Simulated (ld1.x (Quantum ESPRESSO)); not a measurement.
## LDA (PZ) ultrasoft dataset for vanadium (V), fully relativistic all-electron reference.

* Element: V
* Generator: ld1.x (Quantum ESPRESSO) 7.5
* Type: ultrasoft
* Functional: LDA (PZ)
* Relativity: fully relativistic
* Frozen core: [Ne] 3s2
* Valence charge: 11
* Reference configuration: 3p6 3d3 4s2 4p0
* Partial waves: 4s (bound): rcut 2.20, rcutus 2.45 bohr; 4s channel at 1.65 Ry: rcut 2.20, rcutus 2.45 bohr; 3p (bound): rcut 1.80, rcutus 1.90 bohr; 4p (bound, empty): rcut 1.80, rcutus 1.90 bohr; 3d (bound): rcut 1.90, rcutus 2.60 bohr; 3d channel at 2.9 Ry: rcut 1.90, rcutus 2.60 bohr
* Local potential: all-electron potential smoothed inside 2.00 bohr (lloc = -1)
* Core correction: none
* Augmentation charge: built from norm-conserving waves at rcut, not smoothed further

Open shells are filled in proportion to 2j + 1 (rel_dist='average').

**Question.** Does the generator finish with these settings?

**Answer.** Yes, a potential is produced.

**Question.** Is the overlap operator S = 1 + Σ q|β⟩⟨β| positive definite (Bessel basis up to 400 Ry)?

**Answer.** Barely: its lowest eigenvalue is 0.027 (p1/2 channel).

**Question.** Tests: 3p6 3d3 4s1 4p0; 3p6 3d3 4s0 4p0; 3p6 3d2 4s0 4p0; 3p6 3d4 4s1 4p0; 3p6 3d4 4s0 4p0; 3p5 3d3 4s2 4p0; 3p6 3d2 4s2 4p0. Which has the largest error in its energy relative to the reference configuration, and how large is it?

**Answer.** 3p6 3d2 4s0 4p0, with +1705 meV (all-electron minus pseudo) on +51.64 eV.

A Bessel basis up to 400 Ry misses an occupied level by 3.17 Ry, so cutoffs and ghosts were not judged. The potential misses its own reference levels by up to 1.1 eV, so it is not fit for use.

The run behind this needed 2 s of wall time on one thread (processor not recorded).
